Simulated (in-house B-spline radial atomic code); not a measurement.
**Ionising the actinium ion Ac⁴⁺ with different functionals**

Computed with a radial B-spline atomic code at the basis-set limit: four-component Dirac-Coulomb Hamiltonian, Fermi nucleus of rms radius 5.66974 fm, spin-restricted, spherical fractional occupations for the functionals, and exact exchange of hybrids averaged over the configuration. The ionisation energy is the difference of two self-consistent energies, [Xe] 4f14 5d10 6s2 6p5 → [Xe] 4f14 5d10 6s2 6p4, without Breit or QED terms; ε is the level of the shell that loses the electron (mean over j). The electron is taken from both j subshells in proportion to 2j + 1, so the result is a j average, not the step between ground levels.

```json
{"method": "PBE0", "rung": "global hybrid", "ΔSCF (eV)": "58.87", "-ε(6p) (eV)": "54.62"}
{"method": "B3LYP", "rung": "global hybrid", "ΔSCF (eV)": "58.86", "-ε(6p) (eV)": "54.27"}
{"method": "HSE06", "rung": "range-separated hybrid", "ΔSCF (eV)": "58.80", "-ε(6p) (eV)": "54.14"}
{"method": "LC-wPBE", "rung": "range-separated hybrid", "ΔSCF (eV)": "58.87", "-ε(6p) (eV)": "57.54"}
```

(1) Among the functionals, which spreads more, the ΔSCF values or the orbital energies?

(2) How do they compare with the NIST value?

Results:

(1) The orbital energies: ΔSCF values span about 0.07 eV and the orbital energies 3.40 eV; here energy differences depend much less on the functional than eigenvalues do.

(2) NIST lists 55 eV ± 1.9 (tabulated theory, ground level to ground level). Errors run from +3.80 to +3.87 eV. The correlated functionals all miss on the same side by more than they spread, so the cause is common to them (Breit-QED terms, spin polarisation, the choice among j levels, multiplet and fine-structure energies, or a listed next ion that isn't the cheapest removal here) and closeness doesn't rank the functionals.

Run times: 4 timed runs behind this took 4.8 to 22 s of wall time each, on one thread (processor not recorded).
